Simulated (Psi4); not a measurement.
The Psi4 input:
```
memory 2 GB

molecule mol {
0 2
  C    -2.817685   -0.323967   -0.283078
  C    -1.338074   -0.154381   -0.115965
  C    -0.452404   -0.500559   -1.128259
  C     0.910877   -0.338040   -0.990529
  C     1.445387    0.188091    0.190179
  O     2.794706    0.334896    0.294889
  C     0.543070    0.519666    1.168180
  C    -0.803718    0.372181    1.064960
  H    -3.046782   -1.321602   -0.654552
  H    -3.200551    0.398726   -1.004144
  H    -3.337468   -0.175067    0.659952
  H    -0.841916   -0.909441   -2.049815
  H     1.597981   -0.608757   -1.777731
  H     3.007172    0.705653    1.159234
  H    -1.460804    0.653377    1.875014
}

set basis sto-3g
set reference uks

energy('blyp')
print_variables()
```

**Question.** Give the dipole moment at the level BLYP/STO-3G (Psi4).

**Answer.** 0.94 D

**Question.** Give the total energy at the level BLYP/STO-3G.

**Answer.** -341.5372 Eh

These values belong to the state on which the SCF converged, which isn't shown to be the lowest.

**Question.** Roughly what does it cost on one core?

**Answer.** around 15 core-seconds (rough).
